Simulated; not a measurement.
Reactions of H8OSSi3 (`O[SiH](S)[SiH2][SiH3]`).

Gas-phase electronic energies from the program, PBE0-D4/def2-TZVP geometries. CCSD(T)/CBS adds triple-zeta CCSD(T) − MP2 to the extrapolated MP2 energy (def2 sets, frozen cores). This one scheme is used for every species. Functionals use def2-TZVPP. B3LYP here is the variant with VWN-RPA as its local correlation; programs differ in this. Each species was taken in one conformer, which may not be the lowest.

```csv
reaction,CCSD(T)/CBS(def2) (kJ/mol)
`O[SiH](S)[SiH2][SiH3]` + `O[Si]F` → `F[Si]O[SiH3]` + `O[SiH]([SiH3])S`,-88
`O[SiH](S)[SiH2][SiH3]` + `C#CO` → `C#CO[SiH3]` + `O[SiH]([SiH3])S`,?
`O[SiH](S)[SiH2][SiH3]` + `O[SiH3]` → `[SiH3]O[SiH2][SiH3]` + `O[SiH2]S`,-96
`O[SiH](S)[SiH2][SiH3]` + CH₃OH → `CO[SiH](O)S` + `[SiH3][SiH3]`,-112
```

(1) Fill in the missing values. (An estimate is asked.)

Largest T1 diagnostic: 0.015, for `O[Si]F`.

## Answers

(1) Computed: `O[SiH](S)[SiH2][SiH3]` + `C#CO` → `C#CO[SiH3]` + `O[SiH]([SiH3])S`: -80.9 kJ/mol.

Wall times of runs on species here: PBE0-D4/def2-TZVP vibrational analysis (11 runs), 10 s to 2.6 min each. They ran on 2 to 4 threads of various AMD EPYC and Arm Neoverse processors (where recorded). Some shared hosts; development build.
